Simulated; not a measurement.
cis-Co(NH3)2(tfac)2 (C10H14CoF6N2O4), relaxed as a quartet with UKS r2SCAN-D4/def2-SVP, starting from the GFN2-xTB geometry. Force threshold 0.03 eV/Å.

Single mean-field runs in def2-SVP are fitted with def2-universal-jkfit. Another isomer (quartet) lies 0.03 eV lower at PBE0-D4/def2-TZVP; other spin states weren't run for this one.

Start:

```xyz
37

C     0.081    1.177   -1.640
C     0.384    0.861   -3.084
C     0.912    2.127   -1.002
C     0.749    2.439    0.335
C     1.793    3.386    0.954
C    -1.087   -2.457   -0.068
C    -2.021   -3.430   -0.750
C     0.277   -2.528   -0.423
C     1.193   -1.599    0.039
C     2.609   -1.715   -0.555
Co   -0.871    0.215    0.982
F     1.526    4.675    0.659
F     3.043    3.161    0.528
F     1.813    3.301    2.290
F     2.620   -1.439   -1.878
F     3.109   -2.959   -0.440
F     3.483   -0.889    0.015
N    -2.981    0.938    1.097
N    -0.611    0.146    3.203
O    -0.866    0.578   -1.080
O    -0.168    2.071    1.121
O    -1.569   -1.646    0.761
O     1.009   -0.656    0.851
H    -3.606    0.260    1.512
H    -3.248    1.076    0.129
H    -3.060    1.821    1.585
H    -1.334   -0.240    3.797
H    -0.410    1.098    3.489
H     0.236   -0.398    3.323
H    -0.399    0.231   -3.496
H     1.333    0.333   -3.145
H     0.466    1.779   -3.661
H     1.734    2.557   -1.549
H    -2.059   -3.210   -1.814
H    -3.019   -3.341   -0.330
H    -1.659   -4.448   -0.626
H     0.599   -3.277   -1.127
```

| step | energy (eV) | largest force component (eV/Å) | SCF passes |
| --- | --- | --- | --- |
| 1 | -75647.8292 | 0.933 | 40 |
| 2 | -75648.0236 | 0.391 | 41 |
| 3 | -75648.0732 | 0.303 | 44 |
| 4 | -75648.0877 | 0.407 | 42 |
| 5 | -75648.1056 | 0.156 | 41 |
| 6 | -75648.1153 | 0.147 | 40 |
| 7 | -75648.1223 | 0.267 | 42 |
| 8 | -75648.1290 | 0.265 | 34 |
| 9 | -75648.1395 | 0.277 | 43 |
| 10 | -75648.1469 | 0.319 | 37 |
| 11 | -75648.1526 | 0.387 | 42 |
| 12 | -75648.1788 | 0.197 | 41 |
| 13 | -75648.1926 | 0.215 | 40 |
| 14 (rejected) | -75648.1888 | 0.303 | 49 |
| 15 | -75648.2008 | 0.118 | 41 |
| 16 | -75648.2013 | 0.213 | 43 |
| 17 | -75648.2063 | 0.065 | 41 |
| 18 | -75648.2078 | 0.049 | 35 |
| 19 | -75648.2083 | 0.064 | 35 |
| 20 | -75648.2085 | 0.181 | 41 |
| 21 | -75648.2109 | 0.043 | 35 |
| 22 | -75648.2117 | 0.026 | 35 |
| 23 | -75648.2117 | 0.130 | 40 |
| 24 (rejected) | -75648.2117 | 0.178 | 45 |
| 25 | -75648.2131 | 0.027 | 46 |

Force components are those of the run's own axes.

End:

```xyz
37

C     0.1581    1.1948   -1.6391
C     0.4154    0.8824   -3.0908
C     0.9773    2.1665   -1.0005
C     0.8516    2.5199    0.3430
C     1.7253    3.6531    0.8904
C    -1.1743   -2.4922   -0.0835
C    -2.1046   -3.5538   -0.6173
C     0.2079   -2.5780   -0.3973
C     1.1649   -1.6659    0.0594
C     2.6153   -1.8408   -0.4060
Co   -0.8225    0.2368    0.9541
F     0.9549    4.6912    1.2633
F     2.6242    4.1162    0.0080
F     2.3970    3.2430    1.9774
F     2.9274   -0.8542   -1.2714
F     2.8438   -3.0075   -1.0335
F     3.4661   -1.7596    0.6229
N    -2.8436    0.9558    0.9670
N    -0.6087    0.1035    3.0911
O    -0.7632    0.5441   -1.0686
O     0.0707    2.0421    1.2189
O    -1.7041   -1.5742    0.6069
O     1.0051   -0.6549    0.7989
H    -3.4101    0.1134    0.8463
H    -2.9506    1.5068    0.1132
H    -3.2418    1.5031    1.7306
H    -1.3740   -0.0257    3.7536
H    -0.1405    0.9854    3.3157
H     0.0728   -0.6372    3.2679
H    -0.5150    0.5522   -3.5735
H     1.1312    0.0428   -3.1305
H     0.8570    1.7272   -3.6378
H     1.7301    2.6810   -1.5978
H    -2.7071   -3.1144   -1.4316
H    -2.8076   -3.8587    0.1733
H    -1.5755   -4.4332   -1.0094
H     0.5471   -3.4109   -1.0133
```

By distances, no bond broke or formed. The bond that changes most is Co11–N18, from 2.23 to 2.15 Å (atoms count from 1).

The force fell under the threshold at step 22, but the optimiser went on. No frequencies were taken in this run, so the end may be a saddle point.

Run time 2.7 min (2 threads of AMD EPYC 7R13 on a shared host and a share (18 GiB) of an NVIDIA H100 80GB HBM3), peak host memory 0.97 GiB.
